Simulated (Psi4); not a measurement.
silicon monosulfide (SSi), singlet, geometry from GFN2-xTB.

Here is a job for Psi4.
```
memory 2 GB

molecule mol {
0 1
Si   -0.000000   -0.000000   -1.066604
S     0.000000    0.000000    0.933278
}

set {
  basis aug-cc-pvdz
  reference rhf
}

energy('mp2')
print_variables()
```

Estimate the total energy that MP2/aug-cc-pVDZ in Psi4 1.11 returns for this input.

-686.7142 Eh

What MP2 correlation energy does MP2/aug-cc-pVDZ give?

-0.2325 Eh

What is the computed number of basis functions (MP2/aug-cc-pVDZ)?

54

What is the computed nuclear repulsion energy (MP2/aug-cc-pVDZ)?

59.2713 Eh
